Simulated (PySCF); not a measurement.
A geometry optimisation, step by step.

Species: AuCl3(PMe3), C3H9AuCl3P (singlet state).
Bonds: Au1–Cl2, Au1–Cl3, Au1–Cl4, Au1–P5, P5–C6, P5–C7, P5–C8. Hydrogens: H9, H10, H11 on C6; H12, H13, H14 on C7; H15, H16, H17 on C8.

Computed by this run: PBE0-D3(BJ)/def2-SVP geometry optimisation, gas phase, def2 core potentials past Kr (PySCF); density fitting, grid level 1; the optimiser is geomeTRIC in internal coordinates, started from a GFN2-xTB structure with every atom displaced at random (about 0.03 Å). 4 of its 8 geometries are shown. The frame can shift and turn from step to step; on so coarse a grid that alone can change the energy by a few meV, and forces under 0.02 eV/Å are noise.

Step 0: E = -53774.4406 eV, largest atomic force 3.314 eV/Å
```
atom  x, y, z in Å  |  force x, y, z in eV/Å
Au1     0.118    2.143    0.006   -1.038   1.359  -0.271
Cl2     2.302    2.221    0.035    2.292   0.173   0.068
Cl3    -0.115    4.485   -0.057    0.242  -0.179   0.072
Cl4    -2.097    1.914   -0.065   -1.998   0.033  -0.033
P5      0.005   -0.101   -0.030    1.502  -0.872   1.140
C6     -0.869   -0.736    1.434    0.736  -0.098   0.414
C7     -0.790   -0.769   -1.454   -1.627   0.298  -0.108
C8      1.690   -0.857    0.010   -2.227  -0.057   2.453
H9     -0.860   -1.825    1.437   -0.039  -0.493  -0.214
H10    -1.886   -0.378    1.471   -0.583   0.313  -0.158
H11    -0.371   -0.439    2.375    0.070   0.224  -0.314
H12    -1.821   -0.377   -1.466    0.049   0.027   0.130
H13    -0.366   -0.422   -2.380    0.681  -0.014  -0.632
H14    -0.873   -1.844   -1.362    0.267  -0.673  -0.193
H15     2.196   -0.580   -0.847    1.500   0.882  -2.040
H16     2.181   -0.510    0.939    0.089  -0.138  -0.443
H17     1.528   -1.924    0.014    0.084  -0.786   0.128
```

Step 2: E = -53774.9934 eV, largest atomic force 0.293 eV/Å
```
atom  x, y, z in Å  |  force x, y, z in eV/Å
Au1     0.036    2.201   -0.013   -0.268  -0.089  -0.079
Cl2     2.346    2.181    0.035   -0.019   0.181   0.008
Cl3    -0.096    4.513   -0.046    0.103   0.037   0.017
Cl4    -2.296    2.021   -0.072    0.159  -0.062   0.012
P5      0.022   -0.121   -0.003    0.233  -0.082   0.062
C6     -0.848   -0.748    1.454   -0.042  -0.032   0.057
C7     -0.820   -0.784   -1.460   -0.160   0.051  -0.044
C8      1.672   -0.877    0.037   -0.133  -0.112  -0.144
H9     -0.853   -1.850    1.444   -0.027   0.042  -0.008
H10    -1.874   -0.353    1.452    0.036   0.012  -0.018
H11    -0.330   -0.395    2.357   -0.009   0.012   0.008
H12    -1.846   -0.387   -1.470    0.045   0.021   0.017
H13    -0.308   -0.447   -2.373    0.032  -0.052   0.036
H14    -0.842   -1.884   -1.414    0.046   0.024  -0.039
H15     2.239   -0.566   -0.854   -0.034  -0.013   0.132
H16     2.209   -0.532    0.929    0.034   0.030  -0.014
H17     1.561   -1.974    0.056    0.005   0.031  -0.004
```

Step 5: E = -53775.0081 eV, largest atomic force 0.063 eV/Å
```
atom  x, y, z in Å  |  force x, y, z in eV/Å
Au1     0.023    2.196   -0.020   -0.040  -0.044  -0.019
Cl2     2.331    2.254    0.033   -0.021   0.005   0.004
Cl3    -0.107    4.510   -0.045    0.005   0.011   0.002
Cl4    -2.296    1.966   -0.075    0.023   0.019   0.002
P5      0.033   -0.130    0.002    0.011  -0.022   0.017
C6     -0.849   -0.741    1.461    0.014   0.011  -0.004
C7     -0.816   -0.780   -1.461    0.005   0.000   0.020
C8      1.670   -0.897    0.035    0.032  -0.011  -0.027
H9     -0.874   -1.841    1.457   -0.011  -0.001   0.003
H10    -1.866   -0.327    1.446    0.000   0.009  -0.003
H11    -0.333   -0.386    2.365   -0.003  -0.007   0.004
H12    -1.834   -0.367   -1.471    0.000   0.009  -0.010
H13    -0.287   -0.448   -2.365    0.005  -0.003   0.000
H14    -0.841   -1.879   -1.426   -0.004   0.001  -0.006
H15     2.241   -0.586   -0.851   -0.013   0.005   0.017
H16     2.219   -0.552    0.921   -0.002   0.008   0.001
H17     1.559   -1.993    0.054   -0.002   0.010   0.001
```

Step 7: E = -53775.0089 eV, largest atomic force 0.022 eV/Å
```
atom  x, y, z in Å  |  force x, y, z in eV/Å
Au1     0.010    2.188   -0.027   -0.002   0.013   0.004
Cl2     2.316    2.257    0.042    0.010   0.003   0.002
Cl3    -0.124    4.504   -0.057    0.000  -0.009  -0.004
Cl4    -2.306    1.964   -0.091   -0.007  -0.008  -0.002
P5      0.036   -0.137    0.005   -0.005   0.001  -0.005
C6     -0.851   -0.740    1.464    0.002  -0.002  -0.001
C7     -0.808   -0.787   -1.459    0.007  -0.005  -0.002
C8      1.679   -0.894    0.039   -0.004   0.015   0.016
H9     -0.891   -1.839    1.464   -0.004   0.000  -0.003
H10    -1.864   -0.314    1.442   -0.003   0.002   0.002
H11    -0.337   -0.388    2.370    0.004  -0.002  -0.002
H12    -1.822   -0.365   -1.480    0.000   0.001  -0.002
H13    -0.267   -0.460   -2.359    0.003  -0.002  -0.001
H14    -0.842   -1.886   -1.426   -0.006  -0.001   0.006
H15     2.244   -0.575   -0.847    0.006   0.001  -0.010
H16     2.224   -0.542    0.924   -0.001  -0.004   0.002
H17     1.576   -1.989    0.057    0.001  -0.005   0.000
```

Problem. Summarise the path.

Solution. The energy falls by 0.5683 eV from step 0 to step 7; nine tenths of that is first reached at step 1. It rises by more than 0.2 meV at step 3. The largest force goes from 3.314 to 0.022 eV/Å. Among the bonds Au1–Cl2 changes most, from 2.186 to 2.308 Å; the atoms move by 0.079 Å rms after alignment.

Problem. Follow the three bonds and two angles with the largest change from start to end.

Solution. 
```
step  E above end (eV)  largest force (eV/Å)  Au1–Cl2 (Å)  Au1–Cl4 (Å)  Au1–P5 (Å)  Cl3–Au1–P5 (°)  H15–C8–H16 (°)
   0            0.5683                 3.314        2.186        2.227       2.247           171.1           113.3
   1            0.0421                 0.709        2.306        2.343       2.330           175.7           110.2
   2            0.0155                 0.293        2.311        2.339       2.322           176.4           108.4
   3            0.0512                 0.460        2.314        2.326       2.316           178.5           106.3
   4            0.0087                 0.143        2.311        2.333       2.320           177.5           107.9
   5            0.0009                 0.063        2.310        2.331       2.326           177.0           107.6
   6            0.0002                 0.032        2.309        2.329       2.325           177.2           107.5
   7            0.0000                 0.022        2.308        2.327       2.325           177.3           107.5
```

The cost below is that of the whole optimisation. On an Arm Neoverse V2 with one thread, shared host with 96 logical CPUs at a one-minute load of 22, this took 3.2 min and 0.92 GiB of memory at its peak.
